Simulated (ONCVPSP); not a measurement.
## uranium: one change to an ONCV potential, before and after

```json
{"Element": "uranium (U)", "Generator": "ONCVPSP 4.0.1", "Type": "optimised norm-conserving Vanderbilt (ONCV)", "Functional": "PBEsol", "Relativity": "scalar-relativistic", "Frozen core": "[Xe] 4f14 5d10", "Valence charge": "14", "Reference configuration": "5f3 6s2 6p6 6d1 7s2", "Partial waves": "6s+7s: rc 2.50 bohr, ncon 4, nbas 7, qcut 6.1 1/bohr, 2 projectors; 6p: rc 1.85 bohr, ncon 3, nbas 7, qcut 3.8 1/bohr, 2 projectors, debl 2.2 Ha; 6d: rc 4.00 bohr, ncon 4, nbas 8, qcut 4.1 1/bohr, 2 projectors, debl 2.5 Ha; 5f: rc 1.65 bohr, ncon 4, nbas 8, qcut 8.7 1/bohr, 2 projectors, debl 3.2 Ha", "Local potential": "polynomial inside 1.65 bohr (lpopt 5, dvloc0 0 Ha)", "Core correction": "Teter function, fcfact 5.5, rcfact 1.35"}
```

All-electron outer shells of the reference configuration (PBEsol, scalar-relativistic, ld1.x):

```
shell  level (eV)  outermost node (bohr)  outermost maximum (bohr)
   5d      -98.94                   0.43                      0.80
   6s      -47.92                   0.78                      1.35
   6p      -23.26                   0.89                      1.61
   7s       -4.27                   1.75                      3.46
   5f       -3.36                   0.44                      1.07
   6d       -2.35                   1.07                      2.41
```

Change: s: qcut 4.2.

Cutoffs: the cutoffs (Ha) at which the residual kinetic energy of the hardest occupied pseudo-wave falls to 1 and 0.1 mHa per electron; they do not see the model core or the augmentation charge, which bear on the density cutoff. Errors are all-electron minus pseudo energies relative to the spin-unpolarised reference configuration.

Q: How do hardness, ghosts and transferability respond?

A: The potential gets neither clearly harder nor softer (40 Ha and 65 Ha → 40 Ha and 65 Ha); the p channel sets the loose cutoff, while the largest relative change is in s, which becomes softer; of the 3 tests that both files solve, the error grows in 2 and shrinks in 0 by more than 15 % and 0.3 meV (median size 13.0 → 16.2 meV); neither file shows a bound ghost.

| quantity | base | changed |
| --- | --- | --- |
| cutoff, loose | 40 Ha | 40 Ha |
| cutoff, tight | 65 Ha | 65 Ha |
| loose cutoff by channel | s 11 Ha, p 40 Ha, d 4.6 Ha, f 34 Ha | s 6.9 Ha, p 40 Ha, d 4.6 Ha, f 34 Ha |
| bound ghosts | none | none |
| GHOST(+) flags under 300 eV | s at 24.3 eV, p at 136.7 eV | s at 18.7 eV, p at 136.7 eV |
| tests with a reliable result | 3 of 4 | 3 of 4 |
| error for 5f3 6s2 6p6 6d1 7s1, meV [ΔE 6.75 eV] | -4.3 | -4.7 |
| error for 5f3 6s2 6p6 6d1 7s0, meV [ΔE 18.78 eV] | -13 | -16 |
| error for 5f3 6s1 6p6 6d1 7s2, meV [ΔE 52.89 eV] | -142 | -253 |
| s: phases at 2.53 bohr within 0.05 rad from the reference energy up to (Ha; the scan ends near 5) | 0.9 | 0.6 |
| p: phases at 1.88 bohr within 0.05 rad from the reference energy up to (Ha; the scan ends near 5) | 3.6 | 3.6 |
| d: phases at 4.07 bohr within 0.05 rad from the reference energy up to (Ha; the scan ends near 5) | 4.4 | 4.4 |
| f: phases at 1.68 bohr within 0.05 rad from the reference energy up to (Ha; the scan ends near 5) | to the end of the scan | to the end of the scan |
| rms error of d²Exc/dni dnj with the model core, mHa | 1.31 | 1.46 |

The phases are scanned on a grid, which can step over a narrow ghost, so a range of agreement may be shorter than given.

Two timed runs behind this took 7 s of wall time each, on one thread (processor not recorded).
